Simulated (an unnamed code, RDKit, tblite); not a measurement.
CBrF3 (SMILES FC(F)(F)Br): methods side by side

The species is CBrF3 (5 atoms), meant as a singlet with charge 0. SMILES: `FC(F)(F)Br`. Geometry: relaxed at PBE0-D4/def2-TZVP.

```xyz
5

F     0.0370    0.0540    1.3625
C     0.0408   -0.0934    0.0499
F    -0.7038   -1.1383   -0.2634
F     1.2795   -0.3180   -0.3498
Br   -0.6535    1.4958   -0.7992
```

Each level gives the HOMO–LUMO gap (eV). The values are calculated.

```csv
level,kind,program,value (eV),CPU time
extended Hückel,semi-empirical,RDKit,15.28,–
GFN2-xTB,semi-empirical,tblite,5.24,–
HF/def2-SVP,Hartree–Fock,unnamed code,16.03,2.4 s
SVWN5/def2-SVP,LDA,unnamed code,5.96,3.1 s
PBE/def2-SVP,GGA,unnamed code,6.03,5.2 s
r2SCAN/def2-SVP,meta-GGA,unnamed code,6.56,11 s
B3LYP/def2-SVP,global hybrid,unnamed code,7.92,7.6 s
CAM-B3LYP/def2-SVP,range-separated hybrid,unnamed code,11.10,7.4 s
B2PLYP/def2-SVP,double hybrid,unnamed code,11.24,10 s
```

All-electron rows without a relativistic Hamiltonian named are non-relativistic. The values span 5.24 to 16.03 eV. Orbital gaps aren't excitation energies, and those of double hybrids come from the SCF part alone; they tend to grow with the share of exact exchange. CPU times are rough (shared hosts, several kinds of processor).

Hardware for the timed runs behind this: one thread of Arm Neoverse V2. The machines were shared, and the unnamed code was a development build.
